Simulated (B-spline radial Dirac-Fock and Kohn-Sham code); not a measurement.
X-ray form factors of nobelium in several charge states

Calculated with a B-spline atomic structure program, using relativistic Hartree-Fock (Dirac-Fock) wave functions, averaged over the configuration.

Configurations: No¹⁴⁺ [Xe] 4f14 5d10 5f7 6s2 6p1; No¹⁶⁺ [Xe] 4f14 5d10 5f6 6s2; No¹⁷⁺ [Xe] 4f14 5d10 5f5 6s2; No¹⁹⁺ [Xe] 4f14 5d10 5f3 6s2; No²¹⁺ [Xe] 4f14 5d10 5f1 6s2. The first column is f₀ of No¹⁴⁺, the others are differences from it.

| s (Å⁻¹) | No¹⁴⁺ | Δ No¹⁶⁺ | Δ No¹⁷⁺ | Δ No¹⁹⁺ | Δ No²¹⁺ |
| --- | --- | --- | --- | --- | --- |
| 0 | 88.000 | -2.000 | -3.000 | -5.000 | -7.000 |
| 0.1 | 86.428 | -1.797 | -2.724 | -4.591 | -6.470 |
| 0.2 | 82.088 | -1.285 | -2.022 | -3.532 | -5.085 |
| 0.3 | 75.929 | -0.692 | -1.182 | -2.223 | -3.336 |
| 0.4 | 69.056 | -0.220 | -0.478 | -1.060 | -1.728 |
| 0.5 | 62.359 | +0.041 | -0.041 | -0.264 | -0.562 |
| 0.7 | 51.190 | +0.099 | +0.163 | +0.279 | +0.370 |
| 0.9 | 43.199 | +0.004 | +0.054 | +0.167 | +0.290 |
| 1.1 | 37.369 | -0.025 | -0.019 | +0.001 | +0.036 |
| 1.4 | 30.727 | -0.012 | -0.038 | -0.092 | -0.148 |
